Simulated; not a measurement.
Program: an electronic-structure code. Geometries: PBE0-D4/def2-TZVP. ΔE: electronic, gas phase. CCSD(T)/CBS is the MP2 limit (def2-TZVPP, def2-QZVPP) plus CCSD(T) − MP2 in def2-TZVPP, frozen cores. This one scheme is used for every species. DFT in def2-TZVPP. HSE06 is defined as in plane-wave codes. For Ga outer-core shells are correlated without core-valence functions, which leaves a few kJ/mol of doubt a bond. Scalar relativity is left out up to krypton. One conformer a species, not always the lowest.

Reaction (ligand exchange at a Ga–C bond): `[NH2][GaH][CH]=O` + NH₃ → `[NH2][GaH][NH2]` + `C=O`

```tsv
level	ΔE (kJ/mol)
LDA (SPW92)	-47.4
HSE06-D4	-50.8
revPBE	-41.8
SCS-MP2/def2-QZVPP	-64.5
```

(1) What does CCSD(T)/CBS give? (Estimate.)

Largest T1 diagnostic among the species: 0.016.

Answers

(1) The program gave: -59.4 kJ/mol. The listed levels differ from it by 12.0, 8.6, 17.6, -5.1 kJ/mol.

From PBE to PBE0 (25 % exact exchange), in def2-TZVPP and without D4, ΔE moves by −8.6 kJ/mol. In def2-TZVPP, CCSD(T) changes the Hartree–Fock value by +13.8 kJ/mol (the triples alone add +2.8 kJ/mol) and MP2 changes it by +8.7 kJ/mol.

CCSD(T)/CBS has its own doubt, a few kJ/mol and more with outer-core shells, so smaller differences from it don't rank the levels.

Wall times of runs on species here (4 to 8 atoms): HSE06-D4/def2-TZVPP single point, 0.45 s; PBE0-D4/def2-TZVP vibrational analysis (4 runs), 4 to 93 s each. They ran on 2 threads of AMD EPYC 7R13 or Intel Xeon Platinum 8488C (where recorded). Some hosts were shared, so the times are rough. The program was a development build.
